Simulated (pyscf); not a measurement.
# Hydrogen shift: H₂C=CH–O⁻ → H₃C–C⁻=O

Gas phase, singlet surface, charge -1. Bonds broken: C2–H6. Bonds formed: C1–H6. Optimised with ωB97X-D3(BJ)/def2-SVPD in PySCF. MP2 and CC: frozen core, UHF for open shells. ΔMP2 is the change of the MP2 total energy from the triple- to the quadruple-zeta basis.

Transition state (Å):

```xyz
6

C     -0.2335    -0.0961    -0.2368
C      1.0502     0.5340    -0.0975
O      1.1711     1.7821     0.0531
H     -1.1884     0.4805    -0.3085
H     -0.2381    -1.1301    -0.6037
H      0.6501    -0.3715     0.7945
```

One imaginary mode, 1735i cm⁻¹; descent along it reached the two sides named.

| bond | change | reactant side (Å) | saddle | product side |
|---|---|---|---|---|
| C2–H6 | breaks | 1.131 | 1.333 | 2.195 |
| C1–H6 | forms | 2.101 | 1.386 | 1.106 |

Electronic energies relative to the reactant's lowest minimum found (kcal/mol):

```tsv
level	barrier	reaction energy	reverse barrier
ωB97X-D3(BJ)/def2-TZVPD	68.8	+27.9	40.9
PBE/def2-TZVPD	60.7	+28.5	32.3
r²SCAN/def2-TZVPD	64.9	+30.4	34.5
B3LYP-D3(BJ)/def2-TZVPD	66.7	+28.5	38.2
PBE0-D3(BJ)/def2-TZVPD	66.0	+29.9	36.1
M06-2X/def2-TZVPD	67.8	+29.1	38.7
ωB97M-D3(BJ)/def2-TZVPD	66.8	+26.9	39.9
HF/def2-TZVPD	79.0	+26.4	52.6
MP2/def2-QZVPPD	66.7	+29.8	37.0
CCSD/def2-TZVPPD	68.8	+26.6	42.2
CCSD(T)/def2-TZVPPD	66.1	+26.5	39.6
CCSD(T)/def2-TZVPPD + ΔMP2(QZVPPD)	66.1	+26.5	39.5
```

With CCSD(T)/def2-TZVPPD + ΔMP2(QZVPPD) energies and thermal terms (ideal gas, 1 atm, RRHO with modes under 100 cm⁻¹ raised to 100, one conformer, R ln 2 for rigid chiral ones), in kcal/mol:

```
T (K)   ΔH‡   ΔG‡     ΔH     ΔG
-----  ----  ----  -----  -----
298    62.8  62.4  +26.2  +25.2
600    62.5  62.2  +26.3  +24.2
900    62.3  62.1  +26.4  +23.2
1200   62.0  62.1  +26.4  +22.1
```

This is the saddle that the search found; another between the same sides may lie lower. The CCSD(T) − MP2 part came from the unnamed code, without density fitting, on the same reference.
